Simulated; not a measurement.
`CBO[SiH](N)F` + `C[SiH2]N` → `CBN[SiH2]C` + `N[SiH](O)F`  (ligand exchange at a B–O bond)

Computed with an electronic-structure code on PBE0-D4/def2-TZVP structures; ΔE is electronic, products minus reactants. CCSD(T)/CBS is the MP2 limit (def2-TZVPP, def2-QZVPP) plus CCSD(T) − MP2 in def2-TZVPP, frozen cores. This one scheme is used for every species. DFT in def2-TZVPP. B3LYP here is the variant with VWN-RPA as its local correlation; programs differ in this. Each species was taken in one conformer, which may not be the lowest.

```
             level  ΔE (kcal/mol)  difference from CCSD(T)/CBS
            PBE-D4           -0.8                         -0.8
         r2SCAN-D4            0.3                          0.3
           PBE0-D4           -0.4                         -0.4
          B3LYP-D4            0.6                          0.6
           ωB97X-V            0.7                          0.7
           ωB97M-V            0.4                          0.4
            B2PLYP            1.2                          1.2
               PBE            0.0                          0.0
            r2SCAN            0.5                          0.5
              PBE0            0.3                          0.3
             B3LYP            2.0                          2.0
     HF/def2-TZVPP            4.2                          4.2
    MP2/def2-TZVPP           -0.5                         -0.5
SCS-MP2/def2-TZVPP            0.4                          0.4
   CCSD/def2-TZVPP            0.5                          0.5
CCSD(T)/def2-TZVPP            0.0                          0.0
     HF/def2-QZVPP            4.5                          4.5
    MP2/def2-QZVPP           -0.3                         -0.3
SCS-MP2/def2-QZVPP            0.5                          0.5
      HF/CBS(def2)            4.5                          4.5
     MP2/CBS(def2)           -0.4                         -0.4
    CCSD/CBS(def2)            0.6                          0.6
       CCSD(T)/CBS            0.0                            0
```

Largest T1 diagnostic among the species: 0.012.

The D4 term adds −1.3 kcal/mol with B3LYP and −0.7 kcal/mol with PBE0; it sums over pairs of atoms, weighted by their polarisabilities, and B3LYP, whose exchange is more repulsive, gets the larger term. In def2-TZVPP, CCSD(T) changes the Hartree–Fock value by −4.2 kcal/mol (the triples alone add −0.6 kcal/mol) and MP2 changes it by −4.6 kcal/mol.

CCSD(T)/CBS has its own doubt, a few kJ/mol and more with outer-core shells, so smaller differences from it don't rank the levels.

Wall times of runs on species here (8 to 15 atoms): PBE0-D4/def2-TZVPP single point (4 runs), 2.2 to 3.1 s each on 2 to 4 threads, plus one NVIDIA H100 GPU for one of the runs; wB97X-V/def2-TZVPP single point (4 runs), 2.2 to 8.5 s each on 2 to 4 threads, plus one NVIDIA H100 GPU for one of the runs; CCSD(T)/def2-QZVPP single point, 13 s on one NVIDIA H100 GPU, with 2 threads; PBE0-D4/def2-TZVP vibrational analysis (3 runs), 80 s to 3.6 min each on 2 to 4 threads. They ran on AMD EPYC 7R13 or Arm Neoverse V2 (where recorded). Some hosts and some GPUs were shared, so the times are rough. The program was a development build.
